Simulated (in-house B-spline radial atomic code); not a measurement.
Configurations of Pu³⁺, with energies counted from [Rn] (5f5/2)5. All numbers are computed (Dirac-Hartree-Fock, average of each configuration as written; Fermi nucleus of rms radius 5.8948 fm) with a B-spline radial code for spherical atoms, not measured. Energies include first-order Breit, QED and recoil terms.

Occupations are held fixed; configurations that lie above the ionisation limit could autoionise.

```tsv
configuration	E - E(ref) (eV)	highest orbital	its <r> (bohr)
[Rn] (5f5/2)2 (5f7/2)3	5.0788	5f7/2	1.291
[Rn] (5f5/2)2 (5f7/2)2 (10p3/2)1	31.753	10p3/2	15.08
[Xe] 4f14 (5d3/2)4 (5d5/2)5 (5f5/2)1 (5f7/2)4 6s2 6p6 7s1	120.65	7s1/2	3.186
```

Task: Order these further configurations by energy, lowest first.
A. [Rn] (5f5/2)4 (5f7/2)1
B. [Xe] 4f14 5d10 (5f7/2)5 6s2 (6p1/2)2 (6p3/2)3 (6d3/2)1
C. [Xe] 4f14 5d10 (5f5/2)3 (5f7/2)2 6s2 (6p1/2)1 (6p3/2)4 (8d5/2)1
D. [Rn] (5f5/2)3 (5f7/2)1 (7p1/2)1

Result: A (2.237 eV), D (13.841 eV), B (28.55 eV), C (56.445 eV).

Time and hardware: 8 timed runs behind this needed 1.7 to 1.9 s of wall time each (median 1.8 s), on one thread (processor not recorded).
